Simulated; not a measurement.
A nudged elastic band was laid between two geometries of C$_{2}$H$_{4}$BN (8 atoms, charge 0, multiplicity 1).

Theory: RKS LDA/def2-SVP.

```json
{
  "movable images": "9",
  "climbing image": "yes",
  "spring": "5.0 eV/Å²",
  "optimiser": "quadratic models (default)",
  "start path": "through a guess of the saddle point",
  "force threshold": "0.05 eV/Å",
  "iteration limit": "60",
  "end points": "relaxed"
}
```

First end point:

```xyz
8
Properties=species:S:1:pos:R:3
B -0.712 1.240 -0.487
N 0.186 0.164 -0.587
C 0.427 -0.777 0.341
C 0.657 -1.639 1.172
H -0.790 1.993 -1.439
H -1.358 1.364 0.535
H 0.734 0.055 -1.452
H 0.855 -2.400 1.916
```

Last end point:

```xyz
8
Properties=species:S:1:pos:R:3
B -0.712 1.240 -0.486
N 0.186 0.163 -0.588
C 0.427 -0.777 0.340
C 0.657 -1.638 1.172
H -1.355 1.364 0.537
H -0.792 1.991 -1.439
H 0.733 0.055 -1.453
H 0.855 -2.399 1.917
```

Task: What changes between the two ends?

Result: No bond is made or broken. The dihedral H5–B1–N2–C3 goes from 180 to 0°. The two ends are copies of one structure, up to a mirror image or an exchange of like atoms.

Task: Give the energies along the band, and the barrier.

Result: The forces met the threshold. The highest image is number 5 of 0 to 10, 1.33 eV above the ends, which have the same energy within 2 meV. A vibrational analysis at the climbing image gives one clearly imaginary mode, 625i cm⁻¹: a first-order saddle point.

```
image  path coordinate (Å)  energy (eV)  dihedral H5–B1–N2–C3 (°)
    0                 0.00         0.00                       180
    1                 0.59         0.12                      -160
    2                 1.18         0.45                      -136
    3                 1.77         0.87                      -113
    4                 2.36         1.12                       -92
    5                 2.95         1.33                       -72
    6                 3.44         1.08                       -62
    7                 3.93         0.65                       -45
    8                 4.42         0.30                       -28
    9                 4.91         0.07                       -13
   10                 5.40         0.00                         0
```

Task: What is the geometry of the highest image?

Result: 
```xyz
8
Properties=species:S:1:pos:R:3
B -0.658 0.989 -0.329
N 0.709 0.496 -0.586
C 0.602 -0.595 0.157
C 0.319 -1.506 0.937
H -1.608 0.406 -0.834
H -0.814 1.951 0.408
H 1.355 0.573 -1.374
H 0.094 -2.315 1.620
```

Task: What are the harmonic wavenumbers there?

Result: 625i, 66, 229, 366, 445, 493, 704, 914, 931, 1035, 1125, 1196, 1219, 2164, 2477, 2582, 3402, 3543 cm⁻¹.

Time of the run: 2.4 min on 1 thread of Arm Neoverse V1, on a shared host, peak memory 0.24 GiB.
